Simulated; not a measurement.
Cost and result up the ladder for BeMe(CF3) (C2H3BeF3) (9 atoms). The state is a singlet with charge 0. Geometry: PBE0-D4/def2-SVP.

```xyz
9

Be    0.0175    0.0644   -0.0213
C     0.6976    1.5213   -0.4454
H    -0.0193    2.3572   -0.3589
H     1.0634    1.5216   -1.4877
H     1.5612    1.7749    0.1952
C    -0.6776   -1.4658    0.4283
F    -1.0690   -1.5002    1.7206
F     0.1931   -2.4878    0.2720
F    -1.7670   -1.7855   -0.3028
```

The program on 4 threads of Arm Neoverse V2 on a shared host. Times are rough, and most runs start from the orbitals of an earlier one. CAM-B3LYP-D4/def2-TZVP serves as the yardstick here, not as an exact answer. Differences are given only for rows in sets of like size (and for xTB, whose basis is part of the method), since another set adds its own error. Binding counts from free atoms at the same level (Be singlet, C triplet, H doublet, F doublet; other spins of the atoms weren't run), without zero-point energy or a counterpoise term.

LC-ωPBE has ω = 0.4 bohr⁻¹. Correlated methods freeze 5 core orbitals.

Correlated methods converge slowly with the basis.

```tsv
level	functions	binding energy per atom (eV)	difference from CAM-B3LYP-D4/def2-TZVP (eV)
CCSD(T)/def2-TZVPP	216	3.71	-0.18
CAM-B3LYP-D4/def2-TZVP	192	3.89	0.00
PBE0-D4/def2-SVP	94	3.94	–
LC-ωPBE/def2-TZVP	192	3.89	0.00
MP2/def2-TZVP	192	3.84	-0.06
r2SCAN-D4/def2-TZVPD	243	3.89	0.00
r2SCAN-D4/def2-TZVP	192	3.89	0.00
HF/STO-3G	33	3.02	–
r2SCANh-D4/def2-TZVP	192	3.85	-0.04
PBE-D4/def2-TZVPD	243	4.00	0.11
PBE-D4/def2-TZVP	192	4.00	0.11
PBE-D4/def2-SVP	94	4.07	–
PBE0-D4/def2-TZVP	192	3.88	-0.02
LDA (SPW92)/def2-TZVP	192	4.56	0.67
```

Task: Estimate how long each takes.

Result: HF/STO-3G 0.1 s; PBE-D4/def2-SVP 0.55 s; PBE0-D4/def2-SVP 0.6 s; LDA (SPW92)/def2-TZVP 0.65 s; PBE-D4/def2-TZVP 1 s; LC-ωPBE/def2-TZVP 1.2 s; PBE0-D4/def2-TZVP 1.4 s; MP2/def2-TZVP 1.4 s; CAM-B3LYP-D4/def2-TZVP 1.5 s; PBE-D4/def2-TZVPD 1.6 s; r2SCAN-D4/def2-TZVP 2 s; r2SCANh-D4/def2-TZVP 2.2 s; r2SCAN-D4/def2-TZVPD 2.9 s; CCSD(T)/def2-TZVPP 3.3 min. On shared hardware such times vary by a factor of up to 3.
